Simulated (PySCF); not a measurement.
# Worked example: chemical shift, span and skew from a shielding tensor

B(H)2(Me)(OH2) (CH7BO), SMILES CB.O (of its parts, which are bonded in the computed structure), neutral, multiplicity 1. Atoms are numbered in the order given.

```xyz
10

B      0.6605    -0.2324    -0.2034
H      1.3066    -0.9831     0.4892
H      1.3336     0.5165    -0.8829
C     -0.6441    -0.8219    -0.8898
H     -1.2657    -0.0668    -1.3875
H     -1.2817    -1.3832    -0.1997
H     -0.3397    -1.5213    -1.6762
O      0.0558     0.8414     1.0047
H     -0.4524     1.5302     0.5602
H      0.8154     1.2694     1.4156
```
Charge 0, spin multiplicity 1.

The structure is a stationary point at PBE0-D3(BJ)/def2-TZVP.

GIAO shieldings from PBE0/pcSseg-1 run with PySCF, non-relativistic, no solvent. The symmetric part of the tensor of C4 has the principal values 169.4, 184.4, 190.8 ppm. The same nucleus in TMS has σ = 186.3 ppm at this level (PySCF, at its B3LYP-D3(BJ)/def2-TZVP geometry).

Problem. Work out the isotropic shielding, the ¹³C shift against TMS, the span and the skew.

Solution. 
σ(iso) = (σ11 + σ22 + σ33)/3 = 181.5 ppm. δ = σ(ref) − σ(iso) = 186.3 − (181.5) = 4.8 ppm.
Span Ω = σ33 − σ11 = 21.4 ppm. Skew κ = 3(σ(iso) − σ22)/Ω = -0.40. Tumbling in solution averages the tensor to δ; in a static solid the shielding alone would spread this spin-1/2 line over Ω.
